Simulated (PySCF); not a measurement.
All values below come from PBE-D3(BJ)/def2-TZVP // PBE0-D4/def2-TZVP run with PySCF 2.14.0. Gas-phase values, no solvent. 

Reference species (SMILES): `CB(Cl)Cl` (neutral, multiplicity 1).

| Property | Value |
|---|---|
| HOMO | -7.51 eV |
| HOMO–LUMO gap | 5.33 eV |

Changed species: `B(C)(C)C` (3 of 3 Cl replaced by CH3; the reference has 1 of 3 Cl replaced by CH3).

Predict the effect on the HOMO and HOMO–LUMO gap.

the HOMO rises by 0.41 eV, to -7.10 eV; the HOMO–LUMO gap goes up by 0.62 eV, to 5.95 eV.
